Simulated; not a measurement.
Question: Name a neutral molecule of C, In, O and H with HOMO–LUMO gap (PBE0/def2-TZVPP) between 6.10 and 6.40 eV and HOMO–LUMO gap (PBE/def2-TZVPP) between 3.75 and 4.05 eV (PBE0-D4/def2-TZVP geometry).

Answer: `C[O][InH][O]C` (6.18 eV, 3.94 eV); `C[O][In]([CH3])[O]C` (6.20 eV, 3.81 eV). Other molecules can fit too; these were computed, each in one conformer that needn't be the lowest.

Wall times of runs on species here: PBE0-D4/def2-TZVP vibrational analysis (2 runs), 3.9 to 5.5 min each. They ran on 2 to 4 threads of AMD EPYC 7R13 or Arm Neoverse V1, plus one NVIDIA H100 GPU for one of the runs. Shared hosts and GPUs; development build.
